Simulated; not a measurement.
Compare A (`C[SiH](Cl)[SeH]`) with its isomer B (`C[Se][SiH2]Cl`).

Calculated with an electronic-structure code (gas phase, PBE0-D4/def2-TZVP geometries, no zero-point term in ΔE). CCSD(T)/CBS is the MP2 limit (def2-TZVPP, def2-QZVPP) plus CCSD(T) − MP2 in def2-TZVPP, frozen cores. Functionals use def2-TZVPP. For Se outer-core shells are correlated without core-valence functions, which leaves a few kJ/mol of doubt a bond. Scalar relativity is left out up to krypton. Each species was taken in one conformer, which may not be the lowest.

(1) Which is lower in electronic energy at CCSD(T)/CBS, and by how much? (Best estimate.)

(2) Give E(B) − E(A) in kJ/mol with CCSD/def2-TZVPP, ωB97M-V, HF/def2-TZVPP, CCSD(T)/def2-SVP, r2SCAN-D4, BLYP-D4, PBE0-D4. (Best estimate.)

(3) Does the order hold for the free energy at 298.15 K (harmonic terms from PBE0-D4)? (Estimate.)

Largest T1 diagnostic: 0.009.

Results:

(1) Computed: A, by 55.8 kJ/mol.

(2) The calculation gave: CCSD/def2-TZVPP 55.1, ωB97M-V 58.5, HF/def2-TZVPP 53.4, CCSD(T)/def2-SVP 57.0, r2SCAN-D4 58.6, BLYP-D4 51.1, PBE0-D4 56.7. None reverses the order clearly.

(3) The calculation gave: Yes: G(B) − G(A) = +57.7 kJ/mol, for one conformer each. Modes under 60 cm⁻¹, often nearly free rotors, make the harmonic entropy too high.

From BLYP to BHLYP (50 % exact exchange), in def2-TZVPP and without D4, E(B) − E(A) moves by +4.8 kJ/mol. Leaving LDA and LC-ωPBE aside and taking each functional with its dispersion term where it has one, the values, not all of them listed here, spread over 9.5 kJ/mol, from BLYP-D4 to B97M-V. LDA lies +7.2 kJ/mol from PBE without D4.

Wall times of runs on species here (9 atoms): BLYP-D4/def2-TZVPP single point (2 runs), 1.1 to 1.4 s each; PBE0-D4/def2-TZVPP single point (2 runs), 2.1 to 2.2 s each; CCSD(T)/def2-SVP single point (2 runs), 2.7 to 3.6 s each; wB97M-V/def2-TZVPP single point (2 runs), 6.5 to 7.5 s each; PBE0-D4/def2-TZVP relaxation (2 runs), 17 to 22 s each; PBE0-D4/def2-TZVP vibrational analysis (2 runs), 85 to 97 s each. They ran on 4 threads of Intel Xeon Platinum 8581C (where recorded). Some hosts were shared, and the program was a development build.
